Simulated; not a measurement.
Reactions of C6H12 (`C=C(C)CCC`).

Isolated molecules relaxed with PBE0-D4/def2-TZVP; ΔE leaves out vibrations. CBS: MP2 limit from def2 TZ/QZ plus the TZ coupled-cluster correction, frozen cores. This one scheme is used for every species, atoms too. Functionals use def2-TZVPP. No spin–orbit coupling; open shells (•) take unrestricted orbitals. Spin–orbit coupling would lower the free atoms: a little for C. def2 core potentials past Kr. For I, Sn outer-core shells are correlated without core-valence functions, so the limit isn't a true one: a few kJ/mol of doubt a bond, and 10 to 20 or more in all where bonds break to atoms. One conformer a species, not always the lowest.

```json
{"reaction": "`C=C(C)CCC` + `[NH2][SnH2][OH]` → `C[NH][SnH2][OH]` + `C=C(C)CC`", "CCSD(T)/CBS(def2) (kJ/mol)": "38"}
{"reaction": "`C=C(C)CCC` → 6 C• + 12 H•", "CCSD(T)/CBS(def2) (kJ/mol)": "7304"}
{"reaction": "`C=C(C)CCC` + HI → `CCCI` + `C=CC`", "CCSD(T)/CBS(def2) (kJ/mol)": "6"}
{"reaction": "`C=C(C)CCC` + H₂ → `C=C(C)CC` + CH₄", "CCSD(T)/CBS(def2) (kJ/mol)": "-67"}
{"reaction": "`C=C(C)CCC` + H₂S → `C=C(C)CS` + `CC`", "CCSD(T)/CBS(def2) (kJ/mol)": "?"}
```

Fill in the missing values. (Estimate.)

Computed: `C=C(C)CCC` + H₂S → `C=C(C)CS` + `CC`: +8.1 kJ/mol.

Largest T1 diagnostic: 0.013, for `[NH2][SnH2][OH]`.

Wall times of runs on species here: PBE0-D4/def2-TZVP relaxation (12 runs), 0.15 to 42 s each. They ran on 2 to 4 threads of various AMD EPYC and Arm Neoverse processors (where recorded), plus one NVIDIA H100 GPU for one of the runs. Some shared hosts and GPUs; development build.
